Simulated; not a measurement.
Reactions of C₂H₆AlBO (`O[CH2][Al]1[BH][CH2]1`).

Computed with an electronic-structure code on PBE0-D4/def2-TZVP structures; ΔE is electronic, products minus reactants. CCSD(T)/CBS is the MP2 limit (def2-TZVPP, def2-QZVPP) plus CCSD(T) − MP2 in def2-TZVPP, frozen cores. This one scheme is used for every species, atoms too. Open shells (•) are unrestricted, without spin–orbit coupling. Spin–orbit coupling would lower the free atoms: a little for Al, B, C, O. One conformer a species, not always the lowest. Close contacts that the SMILES don't draw, and that count in the energies: H···Al 1.99 Å in `O[CH2][Al]1[BH][CH2]1`; H···Al 1.98 Å in `[PH2][Al]1[BH][CH2]1`.

(1) Order these by ΔE at CCSD(T)/CBS, lowest first. (Best estimate.)
A. `O[CH2][Al]1[BH][CH2]1` + NH₃ → `[NH2][Al]1[BH][CH2]1` + CH₃OH
B. `O[CH2][Al]1[BH][CH2]1` + H–F → `[F][Al]1[BH][CH2]1` + CH₃OH
C. `O[CH2][Al]1[BH][CH2]1` → Al• + B• + 2 C• + 6 H• + O•
D. `O[CH2][Al]1[BH][CH2]1` + PH₃ → `[PH2][Al]1[BH][CH2]1` + CH₃OH
E. `O[CH2][Al]1[BH][CH2]1` → `C=[C]([AlH2])BO`

Largest T1 diagnostic: 0.018, for Al•.

Answers

(1) E (-244.3 kJ/mol), B (-201.3 kJ/mol), A (-105.1 kJ/mol), D (-80.0 kJ/mol), C (+3899.2 kJ/mol).

Wall-clock times of runs on species here (2 to 11 atoms): PBE0-D4/def2-TZVPP single point (9 runs), 0.15 to 4.5 s each; PBE0-D4/def2-TZVP vibrational analysis (8 runs), 1.2 s to 3.2 min each. They ran on 2 to 4 threads of various AMD EPYC, Arm Neoverse and Intel Xeon processors (where recorded). Some hosts were shared, and the program was a development build.
